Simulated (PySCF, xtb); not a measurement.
Al(Me)2(SMe) (C3H9AlS), SMILES C[S][Al]([CH3])[CH3].

GFN2-xTB in xtb 6.7.1 at its own geometry gives an orbital gap of 3.79 eV and a dipole moment of 3.12 D.

Coordinates come from a PBE-D3(BJ)/def2-SVP optimisation. The structure was generated by enumeration; whether it is a known compound was not checked. The values are those of a single conformer.

Problem. What does PBE/def2-TZVP in PySCF give? (The exact figures need the calculation; the answer reports its results.)

Solution. gap 4.54 eV (levels -5.69 and -1.15 eV), dipole 1.61 D.
